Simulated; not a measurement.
A set of 12 reactions (atomization), with CCSD(T)/CBS values in kJ/mol:

```tsv
reaction	ΔE
`[F][Al]1[NH]C[S]1` → Al• + C• + F• + 3 H• + N• + S•	3054.6
`C[C](F)(F)[GeH3]` → 2 C• + 2 F• + Ge• + 6 H•	3823.3
`FCC=C(F)F` → 3 C• + 3 F• + 3 H•	3706.0
`C=N` → C• + 3 H• + N•	1832.4
`[SiH3][Si@H]1O[C@@H]1Br` → Br• + C• + 5 H• + O• + 2 Si•	3217.0
`[F][In]([F])[SH]` → 2 F• + H• + In• + S•	1476.1
`C1=N[SiH2]C1` → 2 C• + 5 H• + N• + Si•	3406.8
`B/C=N\BO` → 2 B• + C• + 5 H• + N• + O•	3952.3
`C#C[SiH2][GaH2]` → 2 C• + Ga• + 5 H• + Si•	2982.0
`[GaH2][AsH2]` → As• + Ga• + 4 H•	1350.4
`ClC1(Cl)CC1` → 3 C• + 2 Cl• + 4 H•	3374.9
`[NH2][K]` → 2 H• + K• + N•	990.5
```

Calculated with an electronic-structure code (gas phase, PBE0-D4/def2-TZVP geometries, no zero-point term in ΔE). CBS: MP2 limit from def2 TZ/QZ plus the TZ coupled-cluster correction, frozen cores. Small cases extrapolate CCSD(T) itself. DFT in def2-TZVPP. B3LYP here is the variant with VWN-RPA as its local correlation; programs differ in this. No spin–orbit coupling; open shells (•) take unrestricted orbitals. Spin–orbit coupling would lower the free atoms: a little for Al, B, C, Cl, F, O, S, Si; clearly for Br, Ga, Ge; strongly for In. Elements past krypton have def2 core potentials. For As, Br, Ga, Ge, In, K outer-core shells are correlated without core-valence functions, so the limit isn't a true one: a few kJ/mol of doubt a bond, and 10 to 20 or more in all where bonds break to atoms. Scalar relativity is left out up to krypton. One conformer a species, not always the lowest. Close contacts that the SMILES don't draw, and that count in the energies: N···B 1.92 Å in `B/C=N\BO`.

(1) Give the mean, mean absolute and largest difference (level minus CCSD(T)/CBS, kJ/mol) for: PBE0-D4, B3LYP-D4, ωB97X-V, ωB97M-V, PBE, PBE0, B3LYP, HF/def2-TZVPP, MP2/def2-TZVPP, CCSD/def2-TZVPP, CCSD(T)/def2-TZVPP, MP2/def2-QZVPP, SCS-MP2/def2-QZVPP, HF/CBS(def2). (Estimate.)

The largest T1 diagnostic in the set is 0.018, for Al• (customary mark 0.045).

CCSD(T)/CBS is a level of theory with its own doubt, and the functionals carry their triple-zeta basis error, so these figures describe this set and don't rank the functionals.

## Answers

(1) The calculation gave: 
```tsv
level	mean	mean absolute	largest
PBE0-D4	2.8	28.5	65.0
B3LYP-D4	-7.7	20.7	-55.7
ωB97X-V	12.5	14.2	26.3
ωB97M-V	7.1	16.7	47.3
PBE	53.1	58.2	160.8
PBE0	-9.8	30.9	-55.8
B3LYP	-32.0	37.8	-71.4
HF/def2-TZVPP	-821.1	821.1	-1093.4
MP2/def2-TZVPP	-23.3	29.8	-60.4
CCSD/def2-TZVPP	-128.8	128.8	-172.1
CCSD(T)/def2-TZVPP	-79.0	79.0	-105.5
MP2/def2-QZVPP	24.1	34.5	89.2
SCS-MP2/def2-QZVPP	10.3	14.6	39.7
HF/CBS(def2)	-815.1	815.1	-1087.8
```

Wall-clock times of runs on species here (4 to 11 atoms): PBE0-D4/def2-TZVPP single point (12 runs), 0.8 to 5.5 s each on 2 to 4 threads; wB97X-V/def2-TZVPP single point (12 runs), 3 to 14 s each on 2 to 4 threads; wB97M-V/def2-TZVPP single point (12 runs), 3.5 to 20 s each on 2 to 4 threads; MP2/def2-QZVPP single point (10 runs), 4.8 to 35 s each on 2 to 4 threads; CCSD(T)/def2-QZVPP single point (2 runs), 21 to 31 s each on 2 threads; PBE0-D4/def2-TZVP vibrational analysis (11 runs), 11 s to 5.3 min each on 2 to 4 threads. They ran on various AMD EPYC, Arm Neoverse and Intel Xeon processors (where recorded). Some hosts were shared, and the program was a development build.
